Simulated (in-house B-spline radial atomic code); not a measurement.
Ionisation energies with and without relativity, with size and susceptibility from the Dirac run. Dirac energy differences include first-order Breit, QED and recoil terms. NIST's values go from ground level to ground level; the uncertainty of those that are theory runs from under 0.1 % in few-electron ions to several per cent in heavy many-electron ones. Computed with a radial B-spline atomic code at the basis-set limit: non-relativistic Hartree-Fock and Dirac-Hartree-Fock, averages of the configuration (point nuclei without relativity, finite nuclei with it).

| ion | configuration | configuration after | ionisation non-relativistic (eV) | ionisation Dirac Breit and QED (eV) | tabulated value (eV) | tabulated kind | radius at density 0.001 (bohr) | diamagnetic susceptibility (10⁻⁶ cm³/mol) |
| --- | --- | --- | --- | --- | --- | --- | --- | --- |
| V2+ | [Ar] 3d3 | [Ar] 3d2 | 27.345 | 27.178 | 29.3111 | measured | 3.092 | -13.089 |
| Nb2+ | [Kr] 4d3 | [Kr] 4d2 | 23.771 | 23.414 | 25.04 | semi-empirical | 3.622 | -24.513 |
| Ta2+ | [Xe] 4f14 5d3 | [Xe] 4f14 5d2 | 23.216 | 22.339 | 23.1 | tabulated theory | 3.74 | -32.55 |
| Db2+ | [Rn] 5f14 6d2 7s1 | [Rn] 5f14 6d2 | 18.617 | 22.936 | 23.1 | tabulated theory | 4.152 | -47.849 |

Cost: 16 timed runs behind this needed 0.04 to 2.4 s of wall time each (median 0.73 s), on one thread (processor not recorded).
